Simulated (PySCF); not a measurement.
A geometry optimisation on `[NH3+][AlH2-][CH]1CC1`.

Computed with PBE0-D3(BJ)/def2-SVP geometry optimisation, gas phase (PySCF 2.14.0). Start geometry: GFN2-xTB. The input is one job of a driver script: a line of settings, then coordinates in Å.

Command:
```bash
OMP_NUM_THREADS=1 python probes_run.py task.json out
```

Input:
```
{"job": {"xc": "PBE0", "basis": "def2-SVP", "d3": "d3bj", "grid": 1, "shake": 0.01, "kind": "geom"}, "charge": 0, "multiplicity": 1}
N      2.526200     0.033070     0.232860
Al     0.574700     0.688700     0.551610
C     -0.572260    -0.674580    -0.351580
C     -1.893870    -0.567350     0.291370
C     -1.694730     0.055010    -1.037360
H      2.663370    -0.869980     0.596870
H      2.745860     0.054370    -0.761810
H      3.148760     0.709210     0.696350
H      0.616220     0.713690     2.139000
H      0.688900     2.088900    -0.136480
H     -0.381070    -1.661130    -0.767490
H     -2.549920    -1.447400     0.351040
H     -2.068010     0.097760     1.142810
H     -1.656860     1.148710    -1.055490
H     -2.162640    -0.386350    -1.898960
```

Output:
```
step   0  E = -416.97378456  max force = 0.044472
step   1  E = -416.98173136  max force = 0.006756
step   2  E = -416.98294097  max force = 0.005658
step   3  E = -416.98357166  max force = 0.003815
step   4  E = -416.98376329  max force = 0.002075
step   5  E = -416.98386288  max force = 0.001302
step   6  E = -416.98397205  max force = 0.002333
step   7  E = -416.98428646  max force = 0.006023
step   8  E = -416.98480399  max force = 0.011692
step   9  E = -416.98538561  max force = 0.009902
step  10  E = -416.98721019  max force = 0.005552
step  11  E = -416.98746358  max force = 0.002678
step  12  E = -416.98751666  max force = 0.001746
step  13  E = -416.98765209  max force = 0.000840
step  14  E = -416.98768473  max force = 0.000571
step  15  E = -416.98769696  max force = 0.000446
optimisation converged
```

Energies in Eh; «max force» is the largest Cartesian gradient component in Eh/bohr.

**Question.** How much energy does the optimisation release, in kcal/mol?

**Answer.** E(step 0) − E(last step) = 0.013912 Eh, which is 8.7 kcal/mol.

Main results: final energy -416.98770 Eh after 15 steps; dipole 5.36 D.

**Question.** Give the final coordinates.

**Answer.** 0.891 Å rms from the input after alignment:
```
atom  x, y, z in Å
N1     2.2011    0.2920   -0.1845
Al2    0.6525    0.4289    1.1869
C3    -0.6658   -0.6915    0.2469
C4    -2.0925   -0.2193    0.0723
C5    -1.1823   -0.2372   -1.1090
H6     2.5666   -0.6596   -0.2412
H7     1.8399    0.5324   -1.1094
H8     2.9862    0.9131    0.0146
H9     1.3941   -0.1326    2.4983
H10    0.3537    2.0086    1.0838
H11   -0.5836   -1.7838    0.3337
H12   -2.8972   -0.9603    0.1078
H13   -2.3757    0.7538    0.4883
H14   -0.8492    0.7283   -1.5115
H15   -1.3636   -0.9900   -1.8835
```

On an Arm Neoverse V1 with one thread, no GPU, shared host with 32 logical CPUs at a one-minute load of 14, this took 84 s of wall time and 0.53 GiB of memory at its peak.
Labels such as C1 count atoms from 1, the log's own numbers from 0.
